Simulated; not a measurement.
Lr9+, 94 electrons, occupied as [Hg] 5f(5/2: 6, 7/2: 4) 6p(1/2: 1, 3/2: 3) (not the ground configuration). Method: Dirac Kohn-Sham, relativistic LDA (MacDonald-Vosko exchange, VWN5 correlation), spin-unpolarised, spherical densities, finite nucleus; Fermi nuclear charge, rms radius 5.95 fm (estimated from 0.836 A^(1/3) + 0.57 fm); computed with a radial shooting solver on a logarithmic mesh with Libxc functionals.

Normalised radial functions P(r) = r R(r) (large component), r in bohr:

```
   r/bohr * 6s1/2, o 5f5/2, + 6p3/2 (the largest magnitude, 1.19, reaches the edge; | marks zero, & curves that meet)
  0.00134                             &  *
 0.001787                             &  *
 0.002365                             &   *
 0.003154                             &   *
 0.004207                             o+  *
  0.00561                             o+  *
 0.007483                             o +*
 0.009981                             o*+
  0.01331                            *o  +
  0.01775                          *  o   +
  0.02368                        *    o    +
  0.03158                       *     o    +
  0.04212                         *   |o +
  0.05574                             +*o
  0.07434                        +    |   o *
  0.09915                      +      |      *o
   0.1322                          +  |*          o
   0.1764                    *        |    +         o
   0.2352                    *        |        +   o
   0.3138                             |  &o
   0.4185                   o+        |              *
   0.5582       o        +            |       *
   0.7444  o            *             |+
    0.985   *  o                      |                 +
    1.314       *       o             |                       +
    1.752                   *   o     |               +
    2.337                           & |     +
    3.117                             &+
    4.157                             &
```

6s1/2: eigenvalue -203.26 eV, 5 radial nodes at r = 0.0124, 0.0528, 0.136, 0.296, 0.624 bohr, <r> = 1.10 bohr, 90 % of the charge inside 1.54 bohr. 5f5/2: eigenvalue -153.79 eV, 1 radial node at r = 0.346 bohr, <r> = 0.858 bohr, 90 % of the charge inside 1.30 bohr. 6p3/2: eigenvalue -148.39 eV, 4 radial nodes at r = 0.0542, 0.151, 0.339, 0.738 bohr, <r> = 1.34 bohr, 90 % of the charge inside 1.88 bohr.

The run behind this took 0.26 s (wall time) on one thread (processor not recorded).
